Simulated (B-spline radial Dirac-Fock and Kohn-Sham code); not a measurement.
The computed values come from a radial finite-basis atomic code: Dirac-Fock ΔSCF + Breit + QED. Free atoms and ions in their tabulated ground configurations, energies from the vacuum level.

Question: Order these levels by binding energy, lowest first.
A. Cd⁶⁺ 4p3/2
B. Au⁴⁺ 5p3/2
C. Cf⁶⁺ 5d3/2
D. Bh⁴⁺ 5d3/2
E. Cm³⁺ 5d3/2
F. Bi⁷⁺ 4f5/2

Answer: B (118.6 eV), E (163.6 eV), A (171.1 eV), C (234.3 eV), F (269.1 eV), D (282.4 eV).
